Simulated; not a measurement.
The numbers below are computed, except where a source is named.
Coulomb parameter of the 5f shell of the berkelium ion Bk3+ in the model configuration [Rn] 5f6 7p2, as a second difference U = [E(n + 1) + E(n - 1) - 2 E(n)] / (1)^2 with all orbitals relaxed. "Bare": the charge of the atom changes with n. "Screened": the 7p shell takes up the change at fixed total charge, which measures U(5f,5f) + U(7p,7p) - 2 U(5f,7p). Code: a radial shooting solver on a logarithmic mesh with Libxc functionals. Model: scalar-relativistic Kohn-Sham, PBEsol, spin-unpolarised, spherical densities, point nucleus. Estimate both.

Answer. U(bare) = 16.058 eV, U(screened by 7p) = 6.367 eV, against the Slater integral F0(5f,5f) = 22.837 eV with frozen orbitals.

Timing: 5 timed runs behind this took 0.15 to 0.16 s of wall time each (median 0.15 s), on one thread (processor not recorded).
